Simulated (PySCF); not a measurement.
**Static response to an electric field**

B(CO)Me3, C₄H₉BO.
Geometry (PBE0-D3(BJ)/def2-SVP, Å), atoms numbered from 1 in this order:
```xyz
15
C4H9BO angstrom
B     -0.0030   -0.0060    0.1515
C     -0.0101    0.0079    1.7129
O     -0.0114    0.0200    2.8446
C      1.5779    0.0032   -0.2711
H      1.5970    0.0055   -1.3739
H      2.1346   -0.8878    0.0608
H      2.1259    0.8978    0.0647
C     -0.7988    1.3544   -0.2915
H     -0.8270    1.3458   -1.3943
H     -0.2930    2.2842    0.0138
H     -1.8422    1.3985    0.0586
C     -0.7819   -1.3803   -0.2742
H     -1.8312   -1.4209    0.0588
H     -0.2784   -2.3013    0.0602
H     -0.7912   -1.3974   -1.3770
```

Level: wB97X-D/def2-SVPD (PySCF), static field, nuclei fixed, core orbitals frozen in the response. The polarisability tensor in these axes (au):

```
x   66.40 -0.01 -0.04
y   -0.01 66.38  0.09
z   -0.04  0.09 77.72
```

Task: Diagonalise the tensor; give its mean and Δα, where Δα² is half the sum of the squared differences of the eigenvalues.

Result: Principal values 66.37, 66.41 and 77.72 au; mean 70.17 au = 10.40 Å³ = 11.57 × 10⁻⁴⁰ C²·m²/J; Δα = 11.33 au (16 % of the mean).

Task: What is the dipole moment, and where does it point?

Result: (-0.01, 0.01, 1.16) D, 1.16 D in size, pointing from the negative to the positive side. Measured along this direction, the outermost atoms are H5, H15 and H9 at the negative end and O3 at the positive end.

Task: In TDDFT the mean static polarisability is Σ f/ω² over all singlet excitations (ω in hartree). How much of it do the 10 lowest give? Their energies (eV) and oscillator strengths: 5.63, 0.0000; 5.77, 0.0187; 5.77, 0.0191; 6.55, 0.1593; 6.98, 0.0666; 6.98, 0.0666; 7.95, 0.0140; 7.96, 0.0140; 8.05, 0.0204; 8.05, 0.0208.

Result: They add up to 6.41 au, 9.1 % of the 70.17 au; the largest single term is 2.75 au, from the state at 6.55 eV. Terms in order: 0.00, 0.42, 0.43, 2.75, 1.01, 1.01, 0.16, 0.16, 0.23, 0.24 au. Higher excitations give the rest. The strengths listed sum to 0.399.

Task: What molar refraction does this α imply?

Result: Lorentz–Lorenz: R = (4π/3)N_A α = 2.5225 cm³/(mol·Å³) × 10.40 Å³ = 26.2 cm³/mol, in the limit of long wavelengths.

Task: In a dilute gas of rigid molecules at 250 K, how does the orientational term μ²/3kT compare with the electronic polarisability?

Result: In Gaussian units μ²/3kT = 13.10 Å³ against 10.40 Å³, a ratio of 1.26; the Debye molar polarisation (4π/3)N_A(α + μ²/3kT) is 59.3 cm³/mol, leaving out the vibrational part.

Task: Refractivity n − 1 of an ideal gas of it at 500 K and 1 atm, from the electronic α?

Result: N = p/kT = 1.4678 × 10¹⁹ cm⁻³, so n − 1 = 2π × N × 10.40 × 10⁻²⁴ cm³ = 959 × 10⁻⁶ at long wavelengths.

Geometry: PBE0-D3(BJ)/def2-SVP; no solvent, vibrations or thermal averaging.

The TDDFT wB97X-D/def2-SVPD run behind this (15 atoms in its input) took 33 s on one thread of Arm Neoverse V1, with a peak memory of 0.89 GiB. The host was shared with other jobs.
